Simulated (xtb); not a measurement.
C₅H₅Tl, triplet, at the geometry of the source list (GFN-xTB shapes and energies of metal compounds can be far from the true ones) (a higher spin typed on purpose: for a closed-shell molecule this is an excited state); xtb with GFN2-xTB.

The xtb input:
```
$ xtb mol.xyz --gfn 2 --uhf 2 --json

# file mol.xyz
11

Tl     1.53740000     0.15470000    -1.58260000
C      0.38200000    -1.04520000     0.47540000
C     -0.63260000    -0.90450000    -0.49570000
C     -0.91450000     0.47210000    -0.63620000
C     -0.07470000     1.18170000     0.24900000
C      0.72630000     0.24360000     0.93660000
H      0.71050000    -1.97410000     0.90830000
H     -1.20550000    -1.70820000    -0.92630000
H     -1.73780000     0.88990000    -1.18940000
H     -0.15210000     2.22960000     0.48190000
H      1.36110000     0.46030000     1.77900000
```

**Question.** Write the output that xtb gives for this input, abridged.

**Answer.** 
```
   ID    Z sym.   atoms
    1   81 Tl     1
    2    6 C      2-6
    3    1 H      7-11

           -------------------------------------------------
          |                Calculation Setup                |
           -------------------------------------------------

           -------------------------------------------------
          |                 G F N 2 - x T B                 |
           -------------------------------------------------

          ...................................................
          :                      SETUP                      :
          :.................................................:
          :  # basis functions                  29          :
          :  # atomic orbitals                  29          :
          :  # shells                           17          :
          :  # electrons                        28          :
          :  max. iterations                   250          :
          :  Hamiltonian                  GFN2-xTB          :
          :  restarted?                      false          :
          :  GBSA solvation                  false          :
          :  PC potential                    false          :
          :  electronic temp.          300.0000000     K    :
          :  accuracy                    1.0000000          :
          :  -> integral cutoff          0.2500000E+02      :
          :  -> integral neglect         0.1000000E-07      :
          :  -> SCF convergence          0.1000000E-05 Eh   :
          :  -> wf. convergence          0.1000000E-03 e    :
          :  Broyden damping             0.4000000          :
          :  net charge                          0          :
          :  unpaired electrons                  2          :
          ...................................................

 iter      E             dE          RMSdq      gap      omega  full diag
   1    -14.8524389 -0.148524E+02  0.382E+00    0.00       0.0  T
   2    -14.8664201 -0.139813E-01  0.225E+00    0.03       1.0  T
   3    -14.8055417  0.608784E-01  0.256E+00    0.52       1.0  T
   4    -14.8429386 -0.373969E-01  0.167E+00    0.14       1.0  T
   5    -14.8425389  0.399726E-03  0.205E+00    0.10       1.0  T
   6    -14.8620616 -0.195227E-01  0.985E-01    0.06       1.0  T
   7    -14.8667039 -0.464226E-02  0.660E-01    0.04       1.0  T
   8    -14.8665167  0.187137E-03  0.677E-01    0.04       1.0  T
   9    -14.8686771 -0.216042E-02  0.440E-01    0.02       1.0  T
[...]
         :: total energy             -14.630993561917 Eh    ::
[...]
    11   1 H        0.926     0.008     2.926     2.675

 Mol. C6AA /au·bohr⁶  :       2735.174072
 Mol. C8AA /au·bohr⁸  :     181964.325166
 Mol. α(0) /au        :         84.887693

Wiberg/Mayer (AO) data.
largest (>0.10) Wiberg bond orders for each atom

 ---------------------------------------------------------------------------
     #   Z sym  total        # sym  WBO       # sym  WBO       # sym  WBO
 ---------------------------------------------------------------------------
     1  81 Tl   1.042 --     4 C    0.202     2 C    0.202     5 C    0.202
                             6 C    0.200     3 C    0.200
     2   6 C    3.464 --     6 C    1.124     3 C    1.124     7 H    0.967
                             1 Tl   0.202
     3   6 C    3.461 --     2 C    1.124     4 C    1.120     8 H    0.967
                             1 Tl   0.200
     4   6 C    3.461 --     5 C    1.124     3 C    1.120     9 H    0.967
                             1 Tl   0.202
     5   6 C    3.461 --     4 C    1.124     6 C    1.120    10 H    0.967
                             1 Tl   0.202
     6   6 C    3.460 --     2 C    1.124     5 C    1.120    11 H    0.967
                             1 Tl   0.200
     7   1 H    0.999 --     2 C    0.967
     8   1 H    0.999 --     3 C    0.967
     9   1 H    0.999 --     4 C    0.967
    10   1 H    0.999 --     5 C    0.967
    11   1 H    0.999 --     6 C    0.967
 ---------------------------------------------------------------------------

Topologies differ in total number of bonds
Writing topology from bond orders to xtbtopo.mol

molecular dipole:
                 x           y           z       tot (Debye)
 q only:        1.088       0.108      -1.119
   full:        1.089       0.107      -1.119       3.978
molecular quadrupole (traceless):
                xx          xy          yy          xz          yz          zz
 q only:        1.530       0.500      -3.355      -5.077      -0.508       1.825
  q+dip:        1.037       0.344      -2.270      -3.421      -0.331       1.234
   full:        1.086       0.363      -2.380      -3.586      -0.349       1.294

           -------------------------------------------------
          | TOTAL ENERGY              -14.630993561917 Eh   |
          | GRADIENT NORM               0.129316113400 Eh/α |
          | HOMO-LUMO GAP               0.000640537328 eV   |
           -------------------------------------------------

normal termination of xtb
```
